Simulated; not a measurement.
Question: Isoelectronic series with 48 electrons, each ion in its NIST ground configuration. Calculated with a radial shooting solver on a logarithmic mesh with Libxc functionals: non-relativistic Kohn-Sham, PBE, spin-unpolarised, spherical densities, point nucleus. Total energies (hartree) and screening constants sigma, defined by e = -(Z - sigma)^2 / (2 n^2) hartree (* marks an orbital that is empty in some or all of the ions):

ion,configuration,E (hartree),5p*,5s*,4d
Pr11+,[Kr] 4d10 5s2,-8891.8420,41.562,40.573,40.338
Ho19+,[Kr] 4d10 4f2,-11938.8895,40.941,39.941,39.963
Re27+,[Kr] 4d10 4f2,-15452.2003,40.370,39.350,39.419
Bi35+,[Kr] 4d10 4f2,-19430.4386,39.980,38.945,39.046
Es51+,[Kr] 4d10 4f2,-28780.4910,39.479,38.421,38.565

Estimate the row of Pa43+ ([Kr] 4d10 4f2).

Answer: E (hartree) -23873.2649; 5p* 39.696; 5s* 38.649; 4d 38.774.

Timing: 6 timed runs behind this took 0.08 to 2.7 s of wall time each (median 0.09 s), on one thread of Arm Neoverse V2. The hosts were shared with other jobs, which can slow a run.
